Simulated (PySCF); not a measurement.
A survey of $^{29}$Si NMR shifts

Calculated, not measured (PySCF): geometry from GFN2-xTB, shieldings: GIAO PBE0/pcSseg-1. Rapidly exchanging positions averaged, isolated molecule, no relativistic terms, one computed conformer.

Shieldings were converted by a linear fit to measured shifts: $^{29}$Si (scatter 8.9 ppm rms, 25.8 ppm with the 6 outliers that the fit left out vs TMS, solution or neat liquid). A few per cent of atoms miss by over 2 rms, more outside the fitted compound classes.

Problem. Give the $^{29}$Si shifts of `C=C[SiH2]O[Si@H](N)O`, `CO[SiH2][SiH2][SiH2]O[SiH3]`, `C[Si@@](N)([SiH3])OC=O`, `[SiH3]S[Si@@H]([SiH3])S`, `CCC[Si@@H](F)P([SiH3])[SiH3]`.

Solution. 
```json
{"compound": "[CH2:1]=[CH:2][SiH2:3][O:4][Si@H:5]([NH2:6])[OH:7]", "environment": "Si3: silicon bonded to C, O, 2 H", "δ (ppm)": "-37.2"}
{"compound": "[CH2:1]=[CH:2][SiH2:3][O:4][Si@H:5]([NH2:6])[OH:7]", "environment": "Si5: silicon bonded to N, 2 O, H", "δ (ppm)": "-51.1"}
{"compound": "[CH3:1][O:2][SiH2:3][SiH2:4][SiH2:5][O:6][SiH3:7]", "environment": "Si3: silicon bonded to O, Si, 2 H", "δ (ppm)": "-21.6"}
{"compound": "[CH3:1][O:2][SiH2:3][SiH2:4][SiH2:5][O:6][SiH3:7]", "environment": "Si5: silicon bonded to O, Si, 2 H", "δ (ppm)": "-28.5"}
{"compound": "[CH3:1][O:2][SiH2:3][SiH2:4][SiH2:5][O:6][SiH3:7]", "environment": "Si7: silicon bonded to O, 3 H", "δ (ppm)": "-42.9"}
{"compound": "[CH3:1][O:2][SiH2:3][SiH2:4][SiH2:5][O:6][SiH3:7]", "environment": "Si4: silicon bonded to 2 Si, 2 H", "δ (ppm)": "-116.9"}
{"compound": "[CH3:1][Si@@:2]([NH2:3])([SiH3:4])[O:5][CH:6]=[O:7]", "environment": "Si2: silicon bonded to C, N, O, Si", "δ (ppm)": "-7.5"}
{"compound": "[CH3:1][Si@@:2]([NH2:3])([SiH3:4])[O:5][CH:6]=[O:7]", "environment": "Si4: silicon bonded to Si, 3 H", "δ (ppm)": "-106.5"}
{"compound": "[SiH3:1][S:2][Si@@H:3]([SiH3:4])[SH:5]", "environment": "Si3: silicon bonded to 2 S, Si, H", "δ (ppm)": "-8.8"}
{"compound": "[SiH3:1][S:2][Si@@H:3]([SiH3:4])[SH:5]", "environment": "Si1: silicon bonded to S, 3 H", "δ (ppm)": "-57.5"}
{"compound": "[SiH3:1][S:2][Si@@H:3]([SiH3:4])[SH:5]", "environment": "Si4: silicon bonded to Si, 3 H", "δ (ppm)": "-100.8"}
{"compound": "[CH3:1][CH2:2][CH2:3][Si@@H:4]([F:5])[P:6]([SiH3:7])[SiH3:8]", "environment": "Si4: silicon bonded to C, F, P, H", "δ (ppm)": "25.8"}
{"compound": "[CH3:1][CH2:2][CH2:3][Si@@H:4]([F:5])[P:6]([SiH3:7])[SiH3:8]", "environment": "Si7/8: silicon bonded to P, 3 H (×2)", "δ (ppm)": "-75.4"}
```

Problem. Order these by $^{29}$Si shift, lowest first.
A. CN(C)[Si](C)(C)N(C)C
B. CC(=O)O[SiH2]C(C)=O
C. CCC(CC)[Si@@H](N)NC
D. C=N[Si@](N)(P)C1CCC1
E. CC#C/C=N\[SiH2]C#N

Solution. E (-71.1 ppm, silicon bonded to C, N, 2 H), B (-51.7 ppm, silicon bonded to C, O, 2 H), C (-18.7 ppm, silicon bonded to C, 2 N, H), A (-8.7 ppm, silicon bonded to 2 C, 2 N), D (7.5 ppm, silicon bonded to C, 2 N, P).

Timing: 10 timed runs behind this (PBE0/pcSseg-1 NMR shielding; inputs of 13 to 27 atoms) took 18 s to 1.9 min of wall time each (median 69 s), on one thread of Arm Neoverse N1 or Arm Neoverse V2. The hosts were shared with other jobs.
